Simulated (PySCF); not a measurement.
## Calculated properties of `[S+]#[C-]->[Ni](<-[C-]#[S+])(<-[C-]#[S+])<-[C-]#[S+]` (Ni(CS)4)

Compound: Ni(CS)4, C4NiS4 (singlet state).
Structure used (PBE0-D3(BJ)/def2-SVP), in Å, numbered top down from 1:
```
atom  x, y, z in Å
Ni1    0.0065   -0.0076   -0.0013
C2    -0.0081   -0.0186    1.7906
S3    -0.0143   -0.0301    3.3324
C4     1.7013   -0.0173   -0.5805
S5     3.1607   -0.0236   -1.0766
C6    -0.8138    1.4687   -0.6001
S7    -1.5124    2.7427   -1.1160
C8    -0.8368   -1.4631   -0.6192
S9    -1.5503   -2.7206   -1.1549
```

PBE0-D3(BJ)/def2-SVP geometry optimisation, gas phase (PySCF):

| Item | Value |
| --- | --- |
| Point group | Td |
| Rotational constants A, B, C | 0.483, 0.482, 0.479 GHz |

wB97X-D/def2-SVPD ground state and vertical TDDFT (core frozen in the response) (PySCF):

| Property | Result |
| --- | --- |
| Dipole moment | 0.00 D by symmetry (numerical residue 0.03 D) |
| HOMO energy | -8.59 eV |
| LUMO energy | -0.35 eV |
| HOMO–LUMO gap | 8.24 eV |
| Lowest singlet excitation | 3.29 eV (377 nm, f = 0.000 summed over 3 states within 0.01 eV) |
| Lowest triplet excitation (Tamm–Dancoff) | 2.75 eV |
| Static isotropic polarisability | 191.6 au |
| Electronic spatial extent ⟨r²⟩ about the centre of nuclear charge | 2998 bohr² |

B3LYP/pcSseg-1 (pcSseg-2 on Ni) ground state and GIAO shieldings, non-relativistic (PySCF):

| Quantity | Value |
| --- | --- |
| 13C chemical shifts (computed TMS as zero) by class | 359.8 (C2/C4/C6/C8) ppm |

Monoisotopic mass from the formula: 233.8236 u.

The rotational constants are those of a spherical top; the small spread among constants that symmetry makes equal is optimisation noise. The vertical singlet–triplet gap S1 − T1 is 0.54 eV (TDDFT singlet less Tamm–Dancoff triplet). The principal polarisabilities are 190.7, 191.9 and 192.4 au; their mean is the isotropic value. S1 lies 4.95 eV below the HOMO–LUMO gap. The polarisability is 28.40 Å³ as a volume (1 au = 0.148185 Å³), or 1.65 au for each of the 116 electrons.

Wall times with 9 atoms in the input: TDDFT wB97X-D/def2-SVPD, 98 s; B3LYP/pcSseg-1 Ni:pcSseg-2 NMR shielding, 1.8 min; PBE0-D3(BJ)/def2-SVP geometry optimisation, 2.9 min. They ran on one thread of Arm Neoverse V2. The times give a sense of scale, and aren't a controlled comparison. The hosts were shared with other jobs.
